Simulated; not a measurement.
The gradient vanishes at this geometry of [OH3]+ (point group D3h).

```xyz
4

O      0.0000     0.0000     0.0000
H      0.9815     0.0000     0.0000
H     -0.4907     0.8500     0.0000
H     -0.4907    -0.8500     0.0000
```
Charge +1, spin multiplicity 1.

Task: Minimum or saddle, according to PBE/def2-TZVP, restricted?

Result: First-order saddle, 608i cm⁻¹. Vibrational wavenumbers (cm⁻¹): 608i, 1570, 1570, 3533, 3669, 3669. The lowest imaginary mode moves mainly H2, H3, H4. Stepping along it and relaxing lowers the energy by 1.57 kcal/mol: the bonds are kept, in a shape that is pyramidal, angles summing to 337° (that point against this one: another conformation or arrangement), and the point group is then C3v (minimum).
